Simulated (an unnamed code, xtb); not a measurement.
**Isomers of CH2FNaOSi in order of energy**

3 gas-phase structures of CH2FNaOSi, found in a search over its isomers (lower ones may exist). Each was relaxed with GFN2-xTB:

A. `O=[Si]([Na])CF`, a singlet
B. a singlet given by its coordinates
C. a singlet given by its coordinates

B (Å):

```csv
atom,x (Å),y (Å),z (Å)
C,0.8496,0.9105,1.3744
F,-0.7948,-0.9110,3.1589
Na,-1.2943,2.1115,0.3374
O,-1.8991,1.2720,2.1300
Si,-0.6201,0.4540,2.3207
H,1.3547,1.8012,1.7306
H,1.5717,0.1234,1.2038
```

Close contacts (Å): C1–Na3 2.67, C1–Si5 1.81, F2–Si5 1.61, Na3–O4 2.07, Na3–Si5 2.67, O4–Si5 1.53, C1–H6 1.08, C1–H7 1.08.

C (Å):

```xyz
7

C     0.6528   -1.3803    0.7386
F     0.2858    0.6291   -1.3108
Na   -1.2457    2.1463   -1.1317
O    -1.4911    0.9497    0.3985
Si   -0.3796   -0.0738    0.1192
H     1.1304   -1.9954   -0.0119
H     0.2337   -1.9685    1.5436
```

Close contacts (Å): C1–Si5 1.78, F2–Na3 2.16, F2–Si5 1.73, Na3–O4 1.96, Na3–Si5 2.69, O4–Si5 1.54, C1–H6 1.08, C1–H7 1.08.

Task: Make a reasoned guess at their ranking by r2SCAN-D4/def2-SVP single-point energy.

Result: Calculated order at r2SCAN-D4/def2-SVP: B (0.0), C (1.9), A (60.0) kcal/mol.

Energies above the lowest of each column, in kcal/mol; the last columns are at B3LYP/6-31G* geometries and were run for some of them only (a dash: not run or not comparable):

| structure | GFN2-xTB | HF/STO-3G | r2SCAN-D4/def2-SVP | B3LYP/6-31G* | CCSD(T)/def2-SVP + ΔMP2/def2-TZVPP |
| --- | --- | --- | --- | --- | --- |
| B | 1.9 | 11.0 | 0.0 | 0.0 | 0.0 |
| C | 0.0 | 0.0 | 1.9 | 1.5 | 1.5 |
| A | 17.3 | 28.8 | 60.0 | – | – |

CCSD(T)/def2-SVP + ΔMP2/def2-TZVPP puts B lowest of those it was run on; GFN2-xTB picks C, HF/STO-3G picks C. Some further structures that were screened fall inside this span and aren't listed. Flexible structures stand in one conformer each, not always the lowest. Frequencies (B3LYP/6-31G*) were run for B, C alone. The ΔMP2 step shifts differences by up to 4.0 kcal/mol, which makes them less sure. ΔMP2 is the change of the MP2 energy from the smaller to the larger basis.

Programs: unnamed code, xtb 6.7.1 (Pople sets with spherical d functions).

Wall times with 7 atoms in the input: unnamed code (13 runs), 0.18 to 92 s each. They ran on one thread of Intel Xeon Platinum 8488C (Sapphire Rapids). Each time covers all that its run computed. The hosts were shared, and the unnamed code was a development build.
